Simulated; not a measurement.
`C[N](C)[Ga]([NH2])[NH2]` + H–F → `[NH2][Ga]([NH2])[F]` + `CNC`  (ligand exchange at a Ga–N bond)

Isolated molecules relaxed with PBE0-D4/def2-TZVP; ΔE leaves out vibrations. CBS: MP2 limit from def2 TZ/QZ plus the TZ coupled-cluster correction, frozen cores. This one scheme is used for every species. DFT in def2-TZVPP. HSE06 is defined as in plane-wave codes. For Ga outer-core shells are correlated without core-valence functions, which leaves a few kJ/mol of doubt a bond. Scalar relativity is left out up to krypton. Each species was taken in one conformer, which may not be the lowest.

```
        level  ΔE (eV)
        HSE06    -0.75
HF/def2-QZVPP    -0.99
```

Task: What does CCSD(T)/CBS give? (An estimate is asked.)

Result: Computed: -0.57 eV. The listed levels differ from it by -0.18, -0.42 eV.

Largest T1 diagnostic among the species: 0.013.

Leaving LDA and LC-ωPBE aside and taking each functional with its dispersion term where it has one, the values, not all of them listed here, spread over 0.19 eV, from B97M-V to revPBE-D4. LDA lies +0.18 eV from PBE without D4. In def2-TZVPP, CCSD(T) changes the Hartree–Fock value by +0.36 eV (the triples alone add +0.05 eV) and MP2 changes it by +0.41 eV.

CCSD(T)/CBS has its own doubt, a few kJ/mol and more with outer-core shells, so smaller differences from it don't rank the levels.

Wall-clock times of runs on species here (2 to 16 atoms): CCSD(T)/def2-QZVPP single point, 0.75 s on 2 threads; PBE0-D4/def2-TZVP vibrational analysis (4 runs), 1.2 s to 4.1 min each on 2 to 4 threads, plus one NVIDIA H100 GPU for one of the runs. The processor was Intel Xeon Platinum 8259CL (where recorded). Some hosts and some GPUs were shared, and the program was a development build.
